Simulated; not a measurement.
All numbers were calculated with an electronic-structure code.

CH₃BCl₂ (`CB(Cl)Cl`). Charge 0, multiplicity 1. All single points use the PBE0-D4/def2-TZVP geometry.

```xyz
7

C    -0.047   -0.306   -0.692
B     0.029    0.279    0.744
Cl    1.452    0.055    1.740
Cl   -1.283    1.230    1.407
H     0.361    0.446   -1.380
H     0.560   -1.204   -0.809
H    -1.072   -0.501   -1.009
```

(1) What is the dipole moment at r2SCAN/def2-TZVPP? (Estimate.)

(2) And with PBE, B3LYP, ωB97M-V? (An estimate is asked.)

(3) Give the Mulliken charges with r2SCAN, ωB97M-V, PBE in def2-TZVPP. (Estimate.)

## Answers

(1) The calculation gave: 1.45 D, with components (-0.05, -0.50, -1.36) D in this frame, pointing from negative to positive charge.

(2) The calculation gave: PBE 1.35 D, B3LYP 1.39 D, ωB97M-V 1.40 D.

(3) The calculation gave: 
```csv
atom,r2SCAN,ωB97M-V,PBE
C1,-0.23,-0.31,-0.32
B2,0.24,0.14,0.19
Cl3,-0.13,-0.10,-0.11
Cl4,-0.13,-0.10,-0.11
H5,0.08,0.13,0.12
H6,0.08,0.12,0.12
H7,0.08,0.12,0.12
```

B3LYP here is the variant with VWN-RPA as its local correlation; programs differ in this.

Wall times of runs on this molecule (7 atoms): PBE0-D4/def2-TZVPP single point, 1.6 s; B97M-V/def2-TZVPP single point, 5.5 s; wB97M-V/def2-TZVPP single point, 6.5 s; PBE0-D4/def2-TZVP relaxation, 51 s; PBE0-D4/def2-TZVP vibrational analysis, 52 s. They ran on 4 threads of Arm Neoverse V1. The hosts were shared, and the program was a development build.
